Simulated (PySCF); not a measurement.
Trends in electronic spectra. Computed, not measured: PySCF 2.14.0, density-fitted response routines, TDDFT B3LYP/def2-SVPD, vertical, gas phase, core orbitals frozen in the response. Geometries: PBE0-D3(BJ)/def2-SVP; one conformer of each isolated species. Triplets are in the Tamm–Dancoff approximation. Relativistic effects are left out although some hold elements past zinc.

Problem. Rank by computed lowest triplet energy, lowest first.
A. `CC1[CH2][GeH2][CH2]1`
B. `C[C@@H]1C[C@H]1[GeH3]`
C. `[CH3][GeH]1[CH2]C[CH2]1`
D. `S=C=[N][Cu]<-[AsH3]`
E. `CC/C=[CH]\[GeH3]`

Solution. D (3.32 eV), E (4.18 eV), A (6.06 eV), C (6.27 eV), B (6.91 eV).

| SMILES | T1 (eV) | α (au) | first f ≥ 0.01 (nm) | f (S1) | S1 (eV) | gap (eV) | S1 mainly |
| --- | --- | --- | --- | --- | --- | --- | --- |
| S=C=[N][Cu]<-[AsH3] | 3.32 | 109.0 | 327 | 0.000 | 3.42 | 4.09 | H-1/H→L/L+1 (≥84%) |
| CC/C=[CH]\[GeH3] | 4.18 | 84.1 | 193 | 0.231 | 6.42 | 6.67 | H→L (71%) |
| CC1[CH2][GeH2][CH2]1 | 6.06 | 79.2 | 188 | 0.014 | 6.59 | 7.62 | H→L (97%) |
| [CH3][GeH]1[CH2]C[CH2]1 | 6.27 | 79.0 | 184 | 0.013 | 6.74 | 7.71 | H→L+1 (82%) |
| C[C@@H]1C[C@H]1[GeH3] | 6.91 | 80.3 | 168 | 0.007 | 7.05 | 7.89 | H→L (95%) |

H and L stand for HOMO and LUMO. A slash joins orbitals within 0.01 eV of each other, whose weights are summed (≥ marks a lower bound).

- `S=C=[N][Cu]<-[AsH3]`: for S1 the Löwdin share of copper is 4% in HOMO and 24% in LUMO.
- `CC/C=[CH]\[GeH3]`: Löwdin shares by element: HOMO carbon 75% or more, germanium 7% (atoms not listed hold the other 18%); LUMO carbon 61% or more, germanium 15% (atoms not listed hold the other 24%).
- `CC1[CH2][GeH2][CH2]1`: Löwdin shares by element: HOMO carbon 49% or more, germanium 20% (atoms not listed hold the other 31%); LUMO germanium 36%, carbon 23% or more, hydrogen 11% or more (atoms not listed hold the other 30%).
- `[CH3][GeH]1[CH2]C[CH2]1`: Löwdin shares by element: HOMO (one of a set within 0.03 eV) carbon 48% or more, germanium 19% (atoms not listed hold the other 33%); LUMO germanium 27%, carbon 16% or more, hydrogen 14% or more (atoms not listed hold the other 43%).
- `C[C@@H]1C[C@H]1[GeH3]`: Löwdin shares by element: HOMO carbon 63% or more, germanium 11% (atoms not listed hold the other 27%); LUMO germanium 44%, hydrogen 26% or more (atoms not listed hold the other 30%).

Without π bonds the low states are Rydberg-like; a valence basis with one diffuse set may place them up to an eV too high.

Run times: 5 timed runs behind this (TDDFT B3LYP/def2-SVPD; inputs of 8 to 15 atoms) needed 39 s to 5.6 min of wall time each (median 2.1 min), on one thread of various Arm Neoverse processors. The hosts were shared, so the times are rough.
